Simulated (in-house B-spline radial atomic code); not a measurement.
Whole-atom quantities along the 47-electron series, configuration [Kr] 4d10 4f1. Breit and QED terms are first order and not part of the total energy; the density at the nucleus is averaged over the nuclear charge. Computed with a radial B-spline atomic code at the basis-set limit: Dirac-Hartree-Fock, average of the configuration, finite nuclei.

For ions that NIST doesn't list, the configuration is carried over from the isoelectronic series.

```json
{"ion": "Am48+", "Z": "95", "E/Z² (Eh)": "-3.2085", "Σ<r²> (bohr²)": "2.3888", "n(0)/Z³ (bohr⁻³)": "7.9999", "Lamb diamagnetic shielding (ppm)": "13334.6", "repulsion over attraction": "0.084407", "Breit energy (eV)": "1099.46", "self-energy (eV)": "1060.26", "vacuum polarisation (eV)": "-262.35", "Dirac less non-relativistic energy (Eh)": "-2778.91"}
{"ion": "Cm49+", "Z": "96", "E/Z² (Eh)": "?", "Σ<r²> (bohr²)": "?", "n(0)/Z³ (bohr⁻³)": "?", "Lamb diamagnetic shielding (ppm)": "?", "repulsion over attraction": "?", "Breit energy (eV)": "?", "self-energy (eV)": "?", "vacuum polarisation (eV)": "?", "Dirac less non-relativistic energy (Eh)": "?"}
{"ion": "Bk50+", "Z": "97", "E/Z² (Eh)": "-3.2402", "Σ<r²> (bohr²)": "2.2476", "n(0)/Z³ (bohr⁻³)": "8.9609", "Lamb diamagnetic shielding (ppm)": "13823.3", "repulsion over attraction": "0.08218", "Breit energy (eV)": "1185.58", "self-energy (eV)": "1164.01", "vacuum polarisation (eV)": "-298.07", "Dirac less non-relativistic energy (Eh)": "-3074.57"}
{"ion": "Cf51+", "Z": "98", "E/Z² (Eh)": "?", "Σ<r²> (bohr²)": "?", "n(0)/Z³ (bohr⁻³)": "?", "Lamb diamagnetic shielding (ppm)": "?", "repulsion over attraction": "?", "Breit energy (eV)": "?", "self-energy (eV)": "?", "vacuum polarisation (eV)": "?", "Dirac less non-relativistic energy (Eh)": "?"}
{"ion": "Es52+", "Z": "99", "E/Z² (Eh)": "-3.2723", "Σ<r²> (bohr²)": "2.1178", "n(0)/Z³ (bohr⁻³)": "9.9302", "Lamb diamagnetic shielding (ppm)": "14331.7", "repulsion over attraction": "0.079997", "Breit energy (eV)": "1277.12", "self-energy (eV)": "1277.25", "vacuum polarisation (eV)": "-338.34", "Dirac less non-relativistic energy (Eh)": "-3396.68"}
{"ion": "Fm53+", "Z": "100", "E/Z² (Eh)": "-3.2886", "Σ<r²> (bohr²)": "2.0568", "n(0)/Z³ (bohr⁻³)": "10.442", "Lamb diamagnetic shielding (ppm)": "14594.1", "repulsion over attraction": "0.078921", "Breit energy (eV)": "1325.04", "self-energy (eV)": "1337.77", "vacuum polarisation (eV)": "-360.46", "Dirac less non-relativistic energy (Eh)": "-3568.53"}
{"ion": "Md54+", "Z": "101", "E/Z² (Eh)": "-3.3051", "Σ<r²> (bohr²)": "1.9982", "n(0)/Z³ (bohr⁻³)": "11.022", "Lamb diamagnetic shielding (ppm)": "14862.9", "repulsion over attraction": "0.07785", "Breit energy (eV)": "1374.52", "self-energy (eV)": "1401.13", "vacuum polarisation (eV)": "-384.24", "Dirac less non-relativistic energy (Eh)": "-3748.36"}
{"ion": "No55+", "Z": "102", "E/Z² (Eh)": "-3.3218", "Σ<r²> (bohr²)": "1.9419", "n(0)/Z³ (bohr⁻³)": "11.641", "Lamb diamagnetic shielding (ppm)": "15138.1", "repulsion over attraction": "0.076786", "Breit energy (eV)": "1425.57", "self-energy (eV)": "1467.51", "vacuum polarisation (eV)": "-409.67", "Dirac less non-relativistic energy (Eh)": "-3936.29"}
{"ion": "Lr56+", "Z": "103", "E/Z² (Eh)": "-3.3387", "Σ<r²> (bohr²)": "1.8877", "n(0)/Z³ (bohr⁻³)": "12.242", "Lamb diamagnetic shielding (ppm)": "15419.3", "repulsion over attraction": "0.075734", "Breit energy (eV)": "1478.2", "self-energy (eV)": "1537.08", "vacuum polarisation (eV)": "-436.59", "Dirac less non-relativistic energy (Eh)": "-4132.17"}
{"ion": "Rf57+", "Z": "104", "E/Z² (Eh)": "?", "Σ<r²> (bohr²)": "?", "n(0)/Z³ (bohr⁻³)": "?", "Lamb diamagnetic shielding (ppm)": "?", "repulsion over attraction": "?", "Breit energy (eV)": "?", "self-energy (eV)": "?", "vacuum polarisation (eV)": "?", "Dirac less non-relativistic energy (Eh)": "?"}
{"ion": "Db58+", "Z": "105", "E/Z² (Eh)": "-3.3731", "Σ<r²> (bohr²)": "1.7855", "n(0)/Z³ (bohr⁻³)": "13.7", "Lamb diamagnetic shielding (ppm)": "16004.9", "repulsion over attraction": "0.07364", "Breit energy (eV)": "1588.72", "self-energy (eV)": "1687.06", "vacuum polarisation (eV)": "-496.84", "Dirac less non-relativistic energy (Eh)": "-4551.82"}
{"ion": "Sg59+", "Z": "106", "E/Z² (Eh)": "-3.3908", "Σ<r²> (bohr²)": "1.7372", "n(0)/Z³ (bohr⁻³)": "14.508", "Lamb diamagnetic shielding (ppm)": "16309.4", "repulsion over attraction": "0.072602", "Breit energy (eV)": "1646.7", "self-energy (eV)": "1768.04", "vacuum polarisation (eV)": "-530.24", "Dirac less non-relativistic energy (Eh)": "-4775.96"}
{"ion": "Bh60+", "Z": "107", "E/Z² (Eh)": "-3.4086", "Σ<r²> (bohr²)": "1.6906", "n(0)/Z³ (bohr⁻³)": "15.374", "Lamb diamagnetic shielding (ppm)": "16622.3", "repulsion over attraction": "0.071568", "Breit energy (eV)": "1706.6", "self-energy (eV)": "1853.46", "vacuum polarisation (eV)": "-566.05", "Dirac less non-relativistic energy (Eh)": "-5010.24"}
{"ion": "Hs61+", "Z": "108", "E/Z² (Eh)": "-3.4268", "Σ<r²> (bohr²)": "1.6458", "n(0)/Z³ (bohr⁻³)": "16.334", "Lamb diamagnetic shielding (ppm)": "16944.5", "repulsion over attraction": "0.070537", "Breit energy (eV)": "1768.51", "self-energy (eV)": "1942.5", "vacuum polarisation (eV)": "-604.65", "Dirac less non-relativistic energy (Eh)": "-5255.42"}
{"ion": "Mt62+", "Z": "109", "E/Z² (Eh)": "-3.4452", "Σ<r²> (bohr²)": "1.6025", "n(0)/Z³ (bohr⁻³)": "17.219", "Lamb diamagnetic shielding (ppm)": "17274.1", "repulsion over attraction": "0.069519", "Breit energy (eV)": "1832.34", "self-energy (eV)": "2035.55", "vacuum polarisation (eV)": "-645.27", "Dirac less non-relativistic energy (Eh)": "-5510.43"}
{"ion": "Ds63+", "Z": "110", "E/Z² (Eh)": "-3.4639", "Σ<r²> (bohr²)": "1.5608", "n(0)/Z³ (bohr⁻³)": "18.215", "Lamb diamagnetic shielding (ppm)": "17614.1", "repulsion over attraction": "0.068502", "Breit energy (eV)": "1898.36", "self-energy (eV)": "2135.14", "vacuum polarisation (eV)": "-689.12", "Dirac less non-relativistic energy (Eh)": "-5777.41"}
```

**Question.** Fill in the row of Cm49+.

**Answer.** E/Z² (Eh): -3.2243; Σ<r²> (bohr²): 2.3167; n(0)/Z³ (bohr⁻³): 8.5036; Lamb diamagnetic shielding (ppm): 13576.9; repulsion over attraction: 0.083286; Breit energy (eV): 1141.89; self-energy (eV): 1111; vacuum polarisation (eV): -279.76; Dirac less non-relativistic energy (Eh): -2923.74.

**Question.** Fill in the row of Cf51+.

**Answer.** E/Z² (Eh): -3.2562; Σ<r²> (bohr²): 2.1814; n(0)/Z³ (bohr⁻³): 9.4191; Lamb diamagnetic shielding (ppm): 14074.6; repulsion over attraction: 0.081085; Breit energy (eV): 1230.63; self-energy (eV): 1219.38; vacuum polarisation (eV): -317.5; Dirac less non-relativistic energy (Eh): -3232.

**Question.** Fill in the row of Rf57+.

**Answer.** E/Z² (Eh): -3.3558; Σ<r²> (bohr²): 1.8356; n(0)/Z³ (bohr⁻³): 12.946; Lamb diamagnetic shielding (ppm): 15708.3; repulsion over attraction: 0.074684; Breit energy (eV): 1532.58; self-energy (eV): 1610.18; vacuum polarisation (eV): -465.68; Dirac less non-relativistic energy (Eh): -4337.37.

**Question.** With what power of Z does the column «Σ<r²> (bohr²)» change over this range?

**Answer.** A fit of the logarithm of its size against log Z from Z = 95 to 110 has slope -2.90. Unscreened non-relativistic hydrogenic orbitals would give -2.

Time and hardware: 32 timed runs behind this took 0.05 to 3.5 s of wall time each (median 0.34 s), on one thread (processor not recorded).
